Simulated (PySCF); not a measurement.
## Radial density of Cf⁺ (californium, charge +1)

MN15, [Rn] 5f9 7s2, one real determinant (an excited configuration). All numbers are calculated (PySCF 2.14, the spin-free X2C one-electron Hamiltonian (Gaussian nucleus), in cc-pVDZ-X2C (9s8p6d4f1g, 100 functions)).

```tsv
r (bohr)	4πr²ρ (e/bohr)	4πr²(ρα − ρβ)
0.0111	136.2	0.0007
0.0186	130.8	0.0016
0.0313	187.7	0.0010
0.0526	171.3	0.0040
0.0886	175.3	0.1521
0.149	148.3	0.9208
0.251	140.3	1.1739
0.421	65.13	0.1187
0.709	43.64	4.4049
1.19	18.00	3.8581
2.01	4.651	0.6730
3.37	0.8942	0.0196
5.67	0.1243	-0.0023
9.54	0.0001403	0.0000
```

Densities and radii are taken from the X2C orbitals without a picture-change correction, which distorts them close to the nucleus.

⟨L²⟩ = 24.01 against 30 for a pure H term, so this real determinant mixes terms. Spin-orbit coupling, absent here, splits the open shell strongly.

(1) Where is the radial spin density 4πr²(ρα − ρβ) most negative, and why is it negative at all?

## Answers

(1) Around r = 5.67 bohr, down to -0.0023 e/bohr: exchange with the open shell polarises the paired shells in an unrestricted calculation.
